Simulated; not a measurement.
The gradient vanishes at this geometry of AlHF2 (point group C2v).

```xyz
4

Al     0.0327     0.0000     0.0020
H      1.5986     0.0000     0.0989
F     -0.8156     1.4225    -0.0505
F     -0.8156    -1.4225    -0.0505
```
Charge 0, spin multiplicity 1.

### Question
A frequency calculation with PBE-D3(BJ)/def2-TZVP, restricted follows. What does it show?

### Answer
Minimum. Modes (cm⁻¹): 250, 470, 629, 746, 893, 1979. The finite-difference Hessian keeps the D3 coordination weights fixed.
